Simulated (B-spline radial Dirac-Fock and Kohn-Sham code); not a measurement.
Elastic and transport cross sections of bohrium for electrons

The computed values come from a radial atomic solver: relativistic (Dirac) partial waves in the static field of the Dirac-Fock atom with Furness-McCarthy exchange, without polarisation or absorption potentials. σ_tr1 and σ_tr2 weight the cross section with 1 − P₁ and 1 − P₂ of cos θ; "backward" is the share scattered beyond 90°.

```csv
energy (eV),σ (a₀²),σ_tr1 (a₀²),σ_tr2 (a₀²),σ/σ_tr1,backward (%)
339,14.4,4.10,5.09,3.51,9.8
500,14.1,3.66,5.06,3.85,9.8
513,14.1,3.65,5.02,3.86,10
553,?,?,?,?,?
737,13.0,3.29,4.09,3.97,12
877,12.3,3.03,3.53,4.07,12
1000,11.8,2.81,3.12,4.19,11
1050,11.6,2.73,2.98,4.24,11
1080,11.4,2.68,2.89,4.27,11
1140,11.2,2.58,2.75,4.34,10
1500,9.94,2.08,2.10,4.77,8.8
1630,9.58,1.94,1.93,4.94,8.4
1750,9.28,1.82,1.81,5.11,8.0
1780,9.21,1.79,1.78,5.15,8.0
2000,8.73,1.60,1.59,5.46,7.5
2180,8.40,1.47,1.47,5.71,7.2
3000,7.25,1.05,1.10,6.93,6.1
3310,6.93,0.936,1.00,7.40,5.7
4430,6.03,0.664,0.768,9.09,4.5
5000,5.69,0.572,0.685,9.94,4.0
```

Q: Fill in the row for 553 eV.

A: σ = 13.9 a₀², σ_tr1 = 3.59 a₀², σ_tr2 = 4.88 a₀², σ/σ_tr1 = 3.88, backward 11 %. The ratio σ/σ_tr1 is roughly the number of elastic collisions that randomise the direction.
